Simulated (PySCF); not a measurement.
C5H14NSi (SMILES C[CH]N([SiH3])C(C)C), doublet, geometry from GFN2-xTB. Base run: HF/STO-3G run with PySCF.

Input for PySCF:
```python
from pyscf import gto, scf

mol = gto.Mole()
mol.atom = '''
    C     2.52483697   -0.83764157   -0.66855816
    C     1.07795842   -1.11911637   -0.54602864
    N     0.18755643   -0.19103644   -0.04879459
    Si    0.65901548    1.43393237    0.33800569
    C    -1.20609985   -0.61191186   -0.02352145
    C    -1.74669384   -0.66068474    1.40539494
    C    -2.08002934    0.26704418   -0.91644687
    H     3.04371304   -0.84743859    0.29950352
    H     2.99084270   -1.59401310   -1.29821023
    H     2.69563894    0.14392672   -1.11367476
    H     0.73975745   -2.14042363   -0.59344699
    H     0.90514755    2.25766022   -0.86178526
    H    -0.43699580    2.04672408    1.08653232
    H     1.86855232    1.39154233    1.15936775
    H    -1.24011627   -1.63161948   -0.42752807
    H    -2.74162412   -1.09976470    1.41041066
    H    -1.80370875    0.33635085    1.83146497
    H    -1.09377690   -1.26695177    2.02864869
    H    -1.65890597    0.31241008   -1.91788176
    H    -2.14426915    1.27658572   -0.52078626
    H    -3.08320101   -0.14892486   -0.97817084
'''
mol.basis = 'sto-3g'
mol.spin = 1
mol.verbose = 4
mol.build()

mf = scf.UHF(mol)
mf.kernel()
mf.analyze()
```

Each row names what was changed in the base input (with any setting that the change needs).

| change | E (Eh) | HOMO (eV) | dipole (D) | <S^2> | core-seconds (rough) | outcome |
|---|---|---|---|---|---|---|
| base | -534.51035 | -4.77 | 0.53 | 0.760 | 2 | converged |
| functional = hse06 | -536.36951 | -0.23 | 0.98 | 0.753 | 70 | converged |
| functional = m06 | -536.41746 | -0.31 | 1.06 | 0.753 | 30 | converged |
| functional = b97-1 | -536.64527 | -0.35 | 1.01 | 0.753 | 20 | converged |
| functional = r2scan | -536.57271 | 0.48 | 0.93 | 0.753 | 40 | converged |
| functional = b3lyp; dispersion = d3bjm | -536.77318 | -0.41 | 1.01 | 0.752 | 20 | converged |
| functional = mn15 | -534.41565 | -1.24 | 0.96 | 0.753 | 30 | converged |
| functional = wb97x_v | - | - | - | - | - | cut at the time limit |
| functional = pbe; dispersion = d3bjm | -536.23263 | 0.96 | 1.09 | 0.752 | 20 | converged |
| functional = b3lyp; dispersion = d4 | -536.76221 | -0.41 | 1.01 | 0.752 | 20 | converged |
| functional = scan | -536.64770 | 0.43 | 0.93 | 0.754 | 30 | converged |
| functional = o3lyp | -536.69882 | 0.18 | 1.06 | 0.753 | 20 | converged |
| functional = lc_wpbe | -536.48970 | -3.53 | 0.98 | 0.753 | 50 | converged |

Total energies compare only within one method and basis.

Open shells are given as the SCF converged; they aren't shown to be the lowest states, and a large step between rows can be another state.
